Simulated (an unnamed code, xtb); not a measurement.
A geometry optimisation of CH2FGaSe with r2SCAN-D4/def2-SVP

The starting geometry of this gas-phase singlet was built from a drawn formula by distance geometry and a force field; its bonds are those of `F[Se]#[C][GaH2]`.

```yaml
atoms:
  - { symbol: C, position_ang: [-0.0580, 0.0573, 2.7116] }
  - { symbol: F, position_ang: [0.2355, 2.3769, 5.0306] }
  - { symbol: Ga, position_ang: [-0.2430, -1.2462, 1.4386] }
  - { symbol: Se, position_ang: [0.1532, 1.2861, 3.9149] }
  - { symbol: H, position_ang: [0.2928, -2.5817, 2.1783] }
  - { symbol: H, position_ang: [-1.4705, -1.2534, 0.8837] }
```

Q: Predict what it relaxes into with r2SCAN-D4/def2-SVP.

A: It keeps its bonds, and is `F[Se]#[C][GaH2]`. Distances that change by over a tenth: F2–Se4 (1.56 → 1.85 Å), Ga3–H6 (1.35 → 1.55 Å).

The energy falls by 4.74 eV over 18 steps:

```csv
step,E − E(last) (eV)
1,4.742
3,1.443
5,0.857
7,0.221
9,0.045
10,0.036
12,0.018
14,0.003
16,0.001
18,0.000
```

Final geometry (Å):

```xyz
6

C     0.4918    0.3658    2.4211
F    -0.4346    1.5480    4.9638
Ga   -0.4133   -1.2354    1.9111
Se    0.7020    1.6194    3.4996
H     0.2178   -2.5776    2.3730
H    -1.6538   -1.0811    0.9890
```

From the same start GFN2-xTB ends elsewhere, differing in F2–Ga3 (1.75 against 4.13 Å here), F2–Se4 (3.56 against 1.85 Å here).

The end wasn't checked by frequencies. Run with the unnamed code, 56 s on 2 threads of Arm Neoverse V1, on a shared host.
